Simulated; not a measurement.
Calculated with an electronic-structure code (gas phase, PBE0-D4/def2-TZVP geometries, no zero-point term in ΔE). CCSD(T)/CBS adds triple-zeta CCSD(T) − MP2 to the extrapolated MP2 energy (def2 sets, frozen cores). This one scheme is used for every species. Functionals use def2-TZVPP. B3LYP here is the variant with VWN-RPA as its local correlation; programs differ in this. For Ge outer-core shells are correlated without core-valence functions, which leaves a few kJ/mol of doubt a bond. Scalar relativity is left out up to krypton. Each species was taken in one conformer, which may not be the lowest.

Consider the hydrogenolysis of a Ge–N bond: `[NH2][GeH2][CH2]Cl` + H₂ → `Cl[CH2][GeH3]` + NH₃.

```csv
level,ΔE (kcal/mol),difference from CCSD(T)/CBS
PBE-D4,-4.1,-0.5
r2SCAN-D4,-3.5,0.1
PBE0-D4,-4.7,-1.1
B3LYP-D4,-4.0,-0.4
ωB97X-V,-3.9,-0.3
ωB97M-V,-3.9,-0.3
B2PLYP,-4.4,-0.8
PBE,-5.3,-1.7
r2SCAN,-3.9,-0.3
PBE0,-5.8,-2.2
B3LYP,-5.9,-2.3
HF/def2-TZVPP,-6.9,-3.3
MP2/def2-TZVPP,-1.9,1.7
SCS-MP2/def2-TZVPP,-2.7,0.9
CCSD/def2-TZVPP,-4.4,-0.8
CCSD(T)/def2-TZVPP,-3.5,0.1
HF/def2-QZVPP,-7.1,-3.5
MP2/def2-QZVPP,-2.1,1.5
SCS-MP2/def2-QZVPP,-2.9,0.7
HF/CBS(def2),-7.1,-3.5
MP2/CBS(def2),-2.1,1.5
CCSD/CBS(def2),-4.5,-0.9
CCSD(T)/CBS,-3.6,0
```

Largest T1 diagnostic among the species: 0.010.

The D4 term adds +1.9 kcal/mol with B3LYP and +1.1 kcal/mol with PBE0; it sums over pairs of atoms, weighted by their polarisabilities, and B3LYP, whose exchange is more repulsive, gets the larger term. In def2-TZVPP, CCSD(T) changes the Hartree–Fock value by +3.4 kcal/mol (the triples alone add +0.9 kcal/mol) and MP2 changes it by +5.0 kcal/mol.

CCSD(T)/CBS has its own doubt, a few kJ/mol and more with outer-core shells, so smaller differences from it don't rank the levels.

Wall-clock times of runs on species here (2 to 10 atoms): B97M-V/def2-TZVPP single point (3 runs), 0.15 to 11 s each on 2 threads; r2SCAN-D4/def2-TZVPP single point (4 runs), 0.2 to 5.5 s each on 2 to 4 threads; wB97M-V/def2-TZVPP single point (4 runs), 0.15 to 13 s each on 2 to 4 threads; CCSD(T)/def2-TZVPP single point (4 runs), 0.1 s to 2.6 min each on 2 to 4 threads. They ran on AMD EPYC 7R13 or Arm Neoverse V1 (where recorded). Some hosts were shared, so the times are rough. The program was a development build.
